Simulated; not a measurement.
**Molecular dynamics of C2H5PSi**

input.yaml

```yaml
crystal:
  periodic: [false, false, false]
  atoms:
    - { symbol: C, position_ang: [1.428861, 1.020315, -1.866206] }
    - { symbol: C, position_ang: [0.866573, 0.731295, -0.837731] }
    - { symbol: Si, position_ang: [0.004349, 0.277569, 0.706786] }
    - { symbol: P, position_ang: [-1.782828, -0.983803, 0.254272] }
    - { symbol: H, position_ang: [1.934237, 1.281668, -2.785364] }
    - { symbol: H, position_ang: [-0.407789, 1.499942, 1.363039] }
    - { symbol: H, position_ang: [0.966916, -0.384949, 1.564759] }
    - { symbol: H, position_ang: [-0.999708, -2.124158, -0.023393] }
    - { symbol: H, position_ang: [-1.922112, -1.364079, 1.606737] }
magnetization:
  spin_polarized: true
basis:
  gaussian: { orbitals: STO-3G }
hamiltonian:
  xc: b3lyp
md:
  timestep: 0.5
  n_steps: 53
  ensemble: nve_milne
  temperature: 400.0
  initial_velocities: maxwell_boltzmann
  seed: 555421
  masses: [{ species: H, mass: 2.014 }]
```

Launched with:

```bash
$ dft run input.yaml --threads 1 --pin off --max-ram 2048MiB --backend cpu --events-out ev --progress --plain --runs-dir out
```

It starts from a relaxed structure.

Output, in part (one step line in 2, the closing report, with atoms numbered from 0):

```
md step     0: t =     0.00 fs  T =   400.0 K  F+E_penalty+E_count = -19097.96357405 eV  E_kin = 0.361928 eV  conserved = -19097.60164605 eV  (24 SCF iters)
md step     2: t =     1.00 fs  T =   387.5 K  F+E_penalty+E_count = -19097.95226092 eV  E_kin = 0.350611 eV  conserved = -19097.60165013 eV  (23 SCF iters)
md step     4: t =     2.00 fs  T =   355.1 K  F+E_penalty+E_count = -19097.92295908 eV  E_kin = 0.321308 eV  conserved = -19097.60165115 eV  (24 SCF iters)
md step     6: t =     3.00 fs  T =   314.1 K  F+E_penalty+E_count = -19097.88584224 eV  E_kin = 0.284187 eV  conserved = -19097.60165530 eV  (22 SCF iters)
md step     8: t =     4.00 fs  T =   275.8 K  F+E_penalty+E_count = -19097.85122342 eV  E_kin = 0.249571 eV  conserved = -19097.60165204 eV  (23 SCF iters)
md step    10: t =     5.00 fs  T =   247.6 K  F+E_penalty+E_count = -19097.82566234 eV  E_kin = 0.224009 eV  conserved = -19097.60165309 eV  (24 SCF iters)
md step    12: t =     6.00 fs  T =   230.7 K  F+E_penalty+E_count = -19097.81040344 eV  E_kin = 0.208753 eV  conserved = -19097.60165043 eV  (24 SCF iters)
md step    14: t =     7.00 fs  T =   221.4 K  F+E_penalty+E_count = -19097.80193771 eV  E_kin = 0.200284 eV  conserved = -19097.60165416 eV  (24 SCF iters)
md step    16: t =     8.00 fs  T =   212.6 K  F+E_penalty+E_count = -19097.79399752 eV  E_kin = 0.192344 eV  conserved = -19097.60165399 eV  (22 SCF iters)
md step    18: t =     9.00 fs  T =   197.7 K  F+E_penalty+E_count = -19097.78051661 eV  E_kin = 0.178868 eV  conserved = -19097.60164846 eV  (23 SCF iters)
md step    20: t =    10.00 fs  T =   174.0 K  F+E_penalty+E_count = -19097.75912204 eV  E_kin = 0.157467 eV  conserved = -19097.60165502 eV  (25 SCF iters)
md step    22: t =    11.00 fs  T =   146.1 K  F+E_penalty+E_count = -19097.73385786 eV  E_kin = 0.132203 eV  conserved = -19097.60165461 eV  (23 SCF iters)
md step    24: t =    12.00 fs  T =   125.0 K  F+E_penalty+E_count = -19097.71476046 eV  E_kin = 0.113108 eV  conserved = -19097.60165290 eV  (23 SCF iters)
md step    26: t =    13.00 fs  T =   122.7 K  F+E_penalty+E_count = -19097.71270183 eV  E_kin = 0.111047 eV  conserved = -19097.60165531 eV  (23 SCF iters)
md step    28: t =    14.00 fs  T =   143.9 K  F+E_penalty+E_count = -19097.73188372 eV  E_kin = 0.130230 eV  conserved = -19097.60165381 eV  (23 SCF iters)
md step    30: t =    15.00 fs  T =   181.6 K  F+E_penalty+E_count = -19097.76597818 eV  E_kin = 0.164322 eV  conserved = -19097.60165633 eV  (24 SCF iters)
md step    32: t =    16.00 fs  T =   221.0 K  F+E_penalty+E_count = -19097.80164245 eV  E_kin = 0.199991 eV  conserved = -19097.60165114 eV  (24 SCF iters)
md step    34: t =    17.00 fs  T =   248.5 K  F+E_penalty+E_count = -19097.82653681 eV  E_kin = 0.224886 eV  conserved = -19097.60165048 eV  (24 SCF iters)
md step    36: t =    18.00 fs  T =   258.5 K  F+E_penalty+E_count = -19097.83557333 eV  E_kin = 0.233918 eV  conserved = -19097.60165529 eV  (23 SCF iters)
md step    38: t =    19.00 fs  T =   254.5 K  F+E_penalty+E_count = -19097.83189451 eV  E_kin = 0.230245 eV  conserved = -19097.60164958 eV  (24 SCF iters)
md step    40: t =    20.00 fs  T =   245.2 K  F+E_penalty+E_count = -19097.82349399 eV  E_kin = 0.221843 eV  conserved = -19097.60165052 eV  (24 SCF iters)
md step    42: t =    21.00 fs  T =   239.5 K  F+E_penalty+E_count = -19097.81835886 eV  E_kin = 0.216707 eV  conserved = -19097.60165235 eV  (25 SCF iters)
md step    44: t =    22.00 fs  T =   242.1 K  F+E_penalty+E_count = -19097.82067847 eV  E_kin = 0.219026 eV  conserved = -19097.60165201 eV  (24 SCF iters)
md step    46: t =    23.00 fs  T =   251.7 K  F+E_penalty+E_count = -19097.82935898 eV  E_kin = 0.227706 eV  conserved = -19097.60165267 eV  (24 SCF iters)
md step    48: t =    24.00 fs  T =   262.2 K  F+E_penalty+E_count = -19097.83887139 eV  E_kin = 0.237224 eV  conserved = -19097.60164788 eV  (24 SCF iters)
md step    50: t =    25.00 fs  T =   265.4 K  F+E_penalty+E_count = -19097.84176774 eV  E_kin = 0.240115 eV  conserved = -19097.60165319 eV  (23 SCF iters)
md step    52: t =    26.00 fs  T =   254.6 K  F+E_penalty+E_count = -19097.83204063 eV  E_kin = 0.230387 eV  conserved = -19097.60165397 eV  (24 SCF iters)
md step    53: t =    26.50 fs  T =   243.3 K  F+E_penalty+E_count = -19097.82181345 eV  E_kin = 0.220160 eV  conserved = -19097.60165362 eV  (25 SCF iters)
Total energy: -19097.82200780 eV, -701.8320138181 hartree
Atom 0 at     1.323103     1.028574    -1.879012 Å, force    -0.062679    -0.105215     0.337604 eV/Å
Atom 1 at     0.971671     0.700260    -0.768038 Å, force    -0.089403     0.100702    -0.665833 eV/Å
Atom 2 at     0.025393     0.261658     0.711917 Å, force    -0.070970     0.320984     1.264214 eV/Å
Atom 3 at    -1.756972    -0.982051     0.210256 Å, force    -0.437943     0.663792    -0.278154 eV/Å
Atom 4 at     1.607614     1.324967    -2.876970 Å, force     0.188096     0.018539    -0.047223 eV/Å
Atom 5 at    -0.390546     1.495703     1.369282 Å, force    -0.145849    -0.104456    -0.433274 eV/Å
Atom 6 at     0.848972    -0.319262     1.758501 Å, force     0.190653    -0.270021    -0.365922 eV/Å
Atom 7 at    -1.042325    -2.182953     0.168255 Å, force     0.154189    -0.323689     0.360328 eV/Å
Atom 8 at    -2.139334    -1.079268     1.572825 Å, force     0.273907    -0.300636    -0.171741 eV/Å
Dipole moment:    -0.049738    -0.133983     0.094910 e Å
```

The run went to its last step. The conserved energy stayed within 0.0031 meV per atom of its start (net change -0.00089 meV per atom), so the integration is sound. A run of 0.026 ps of so small a system gives no equilibrium averages. Limits of this set-up: minimal basis.

The same pairs are bonded in the first frame and the last. Pairs count as bonded within 1.25 times the sum of covalent radii (0.12 Å more for H–H).

Last frame:

```xyz
9
Properties=species:S:1:pos:R:3
C 1.323 1.029 -1.879
C 0.972 0.700 -0.768
Si 0.025 0.262 0.712
P -1.757 -0.982 0.210
H 1.608 1.325 -2.877
H -0.391 1.496 1.369
H 0.849 -0.319 1.758
H -1.042 -2.183 0.168
H -2.139 -1.079 1.573
```

Run time: 7 min on 1 CPU thread of a shared host.
